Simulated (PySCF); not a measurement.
Estimate the missing entries of this data sheet.

Species: C6H9N.
Cartesian coordinates in Å at the GFN2-xTB level; atoms count from 1:
```xyz
16
C6H9N angstrom
C      2.2777    1.5375   -0.2537
C      1.6169    0.5447   -0.3608
C      0.7741   -0.6457   -0.3744
C     -0.5123   -0.4066   -1.1793
C     -1.4879    0.1912   -0.1532
C     -0.8273   -0.0524    1.2149
N      0.2494   -0.9902    0.9402
H      2.8723    2.4006   -0.1986
H      1.3565   -1.4890   -0.7644
H     -0.3409    0.2554   -2.0264
H     -0.8843   -1.3615   -1.5479
H     -2.4596   -0.2955   -0.2130
H     -1.6311    1.2577   -0.3221
H     -0.4616    0.8993    1.6306
H     -1.5143   -0.4994    1.9375
H      0.9647   -0.9781    1.6592
```

```csv
property,level,value
point group of the GFN2-xTB geometry,GFN2-xTB,?
"rotational constants A, B, C of the GFN2-xTB geometry",GFN2-xTB,"4.551, 2.231, 2.058 GHz"
dipole moment,wB97X-D/def2-SVPD,?
HOMO energy,wB97X-D/def2-SVPD,-8.51 eV
LUMO energy,wB97X-D/def2-SVPD,2.28 eV
lowest singlet excitation,TDDFT wB97X-D/def2-SVPD,?
strongest line among the 8 lowest singlet transitions,TDDFT wB97X-D/def2-SVPD,"S5 at 7.30 eV (170 nm, f = 0.032)"
lowest triplet excitation (Tamm–Dancoff),TDA wB97X-D/def2-SVPD,5.56 eV
static isotropic polarisability,wB97X-D/def2-SVPD,?
electronic spatial extent ⟨r²⟩ about the centre of nuclear charge,wB97X-D/def2-SVPD,711 bohr²
13C chemical shifts (computed TMS as zero) by class,GIAO PBE0/pcSseg-1,"91.4 (C2), 77.6 (C1), 51.1 (C3), 46.5 (C6), 34.6 (C4), 24.1 (C5) ppm"
1H chemical shifts (computed TMS as zero) by class,GIAO PBE0/pcSseg-1,?
"isotropic shieldings of nuclei other than C and H, by class",GIAO PBE0/pcSseg-1,?
```

The electronic properties come from PySCF, for the isolated species, density fitting. GFN2-xTB frequencies show an imaginary mode (44i cm⁻¹), so this geometry is no minimum at that level.

(1) What is the point group of the GFN2-xTB geometry?

(2) Give the dipole moment.

(3) Give the isotropic shieldings of nuclei other than C and H, by class.

(4) The 1H chemical shifts (computed TMS as zero) by class?

(5) Give the lowest singlet excitation.

(6) Give the static isotropic polarisability.

## Answers

(1) C1.

(2) 0.62 D.

(3) 196 (N7) ppm.

(4) 4.09 (H9), 3.38 (H14), 3.27 (H15), 2.07 (H11), 1.94 (H13), 1.89 (H12), 1.89 (H10), 1.70 (H8), 0.62 (H16) ppm.

(5) 6.43 eV (193 nm, f = 0.014).

(6) 73.3 au.

The 8 singlets span 6.43 to 7.75 eV, and their oscillator strengths add up to 0.13. The rotational constants make it an asymmetric top with κ = (2B − A − C)/(A − C) = -0.86, nearer the prolate limit (−1). The polarisability is 10.86 Å³ as a volume (1 au = 0.148185 Å³), or 1.41 au for each of the 52 electrons. The vertical singlet–triplet gap S1 − T1 is 0.87 eV (TDDFT singlet less Tamm–Dancoff triplet).

One conformer stands for the species.

Wall time of the runs with 16 atoms in the input: PBE0/pcSseg-1 NMR shielding, 21 s on one thread of Arm Neoverse V1; TDDFT wB97X-D/def2-SVPD, 36 s on one thread (processor not recorded). This isn't a like-for-like benchmark. Some hosts were shared with other jobs, which can slow a run.
